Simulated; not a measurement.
Results of a calculation; reference values are marked as such.
Pb+, configuration [Xe] 4f14 5d10 6s1.75 6p1 7s0.25 (fractional occupations, a model configuration). Code: a radial shooting solver on a logarithmic mesh with Libxc functionals. Model: scalar-relativistic Kohn-Sham, Wu-Cohen GGA, spin-polarised, spherical densities, point nucleus; open shells are filled with parallel spins first (spin-orbit coupling, left out, can overturn this in heavy ions).

Unscreened Slater integrals over Kohn-Sham orbitals (eV). They are taken over the spin-up orbitals.

\begin{tabular}{lr}
integral & value \\ \hline
F0(7s,7s) & 4.2379 \\
F0(7s,6p) & 5.1477 \\
G1(7s,6p) & 0.68429 \\
F0(7s,6s) & 5.3333 \\
G0(7s,6s) & 0.26793 \\
F0(7s,5d) & 5.5794 \\
G2(7s,5d) & 0.26356 \\
F0(6p,6p) & 8.3890 \\
F2(6p,6p) & 4.5407 \\
F0(6p,6s) & 9.3795 \\
G1(6p,6s) & 5.6849 \\
F0(6p,5d) & 10.386 \\
F2(6p,5d) & 3.1808 \\
G1(6p,5d) & 1.2952 \\
G3(6p,5d) & 1.0693 \\
F0(6s,6s) & 11.003 \\
F0(6s,5d) & 13.041 \\
G2(6s,5d) & 2.8130 \\
F0(5d,5d) & 18.895 \\
F2(5d,5d) & 9.8239 \\
F4(5d,5d) & 6.5376 \\
\end{tabular}

Derived for the open shells (J is the average intra-shell exchange parameter used in DFT+U). 6p: J = F2/5 = 0.9081 eV.

Time and hardware: the run behind this took 0.38 s of wall time on one thread of AMD EPYC 7R43. The host was shared with other jobs.
